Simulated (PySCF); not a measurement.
PySCF was given this input:
```python
from pyscf import gto, scf, mp

mol = gto.Mole()
mol.atom = '''
    Cl    0.000000    0.000000    0.000000
'''
mol.basis = 'cc-pv(t+d)z'
mol.charge = 1
mol.spin = 2
mol.verbose = 4
mol.build()

mf = scf.UHF(mol)
mf.kernel()

pt = mp.MP2(mf, frozen=5)
pt.kernel()
print('E(MP2) = %.10f' % pt.e_tot)
mf.analyze()
```

**Question.** What is the computed MP2 correlation energy (PySCF with MP2/cc-pV(T+d)Z)?

**Answer.** -0.1240 Eh

**Question.** Give the SCF-reference HOMO energy at the level MP2/cc-pV(T+d)Z.

**Answer.** -23.65 eV

These values belong to the state on which the SCF converged, which isn't shown to be the lowest.
